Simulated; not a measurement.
Reactions of `[BH2][AlH2]`.

Computed with an electronic-structure code on PBE0-D4/def2-TZVP structures; ΔE is electronic, products minus reactants. CBS: MP2 limit from def2 TZ/QZ plus the TZ coupled-cluster correction, frozen cores. This one scheme is used for every species. Double bonds are as drawn, so ΔE can hold a change between cis and trans. DFT in def2-TZVPP. B3LYP here is the variant with VWN-RPA as its local correlation; programs differ in this. For Ge outer-core shells are correlated without core-valence functions, which leaves a few kJ/mol of doubt a bond. Scalar relativity is left out up to krypton. Each species was taken in one conformer, which may not be the lowest. Close contacts that the SMILES don't draw, and that count in the energies: H···Al 2.01 Å in `[AlH2][S][AlH][SiH3]`.

```
                                                              reaction  CCSD(T)/CBS(def2) (kcal/mol)
                           `[BH2][AlH2]` + `N=CF` → `BN=CF` + `[AlH3]`                             ?
                `[BH2][AlH2]` + `[OH][GeH3]` → `B[O][GeH3]` + `[AlH3]`                             ?
`[BH2][AlH2]` + `[NH2][AlH][NH2]` → `[BH2][Al]([NH2])[NH2]` + `[AlH3]`                           1.4
                           `[BH2][AlH2]` + `SBS` → `[AlH2][S]BS` + BH₃                         -31.8
     `[BH2][AlH2]` + `CN[SiH2][SiH3]` → `BN(C)[SiH2][SiH3]` + `[AlH3]`                             ?
                 `[BH2][AlH2]` + `C/C=C/N` → `C/C=[C](\N)[AlH2]` + BH₃                          -9.2
   `[BH2][AlH2]` + `O[SiH]([SiH3])Cl` → `BO[SiH]([SiH3])Cl` + `[AlH3]`                         -38.7
      `[BH2][AlH2]` + `[SiH3][AlH][SH]` → `[AlH2][S][AlH][SiH3]` + BH₃                         -37.8
             `[BH2][AlH2]` + ethylmethylamine → `CC[N](C)[AlH2]` + BH₃                         -28.7
            `[BH2][AlH2]` + `C[NH][GeH3]` → `B[N](C)[GeH3]` + `[AlH3]`                         -44.8
```

Q: Fill in the missing values. (Estimate.)

A: Computed: `[BH2][AlH2]` + `N=CF` → `BN=CF` + `[AlH3]`: -33.1 kcal/mol; `[BH2][AlH2]` + `[OH][GeH3]` → `B[O][GeH3]` + `[AlH3]`: -41.8 kcal/mol; `[BH2][AlH2]` + `CN[SiH2][SiH3]` → `BN(C)[SiH2][SiH3]` + `[AlH3]`: -43.7 kcal/mol.

Largest T1 diagnostic: 0.015, for `BN=CF`.

Wall-clock times of runs on species here (4 to 15 atoms): PBE0-D4/def2-TZVPP single point (23 runs), 0.35 to 8.5 s each on 2 to 4 threads; PBE0-D4/def2-TZVP relaxation (23 runs), 1.1 s to 2.3 min each on 2 to 4 threads, plus one NVIDIA H100 GPU for one of the runs; CCSD(T)/def2-TZVPP single point (23 runs), 0.85 s to 18 min each on 2 to 4 threads, plus one NVIDIA H100 GPU for one of the runs; PBE0-D4/def2-TZVP vibrational analysis (22 runs), 3.5 s to 4.5 min each on 2 to 4 threads, plus one NVIDIA H100 GPU for one of the runs. They ran on various AMD EPYC, Arm Neoverse and Intel Xeon processors (where recorded). Some hosts and some GPUs were shared with other jobs. The program was a development build.
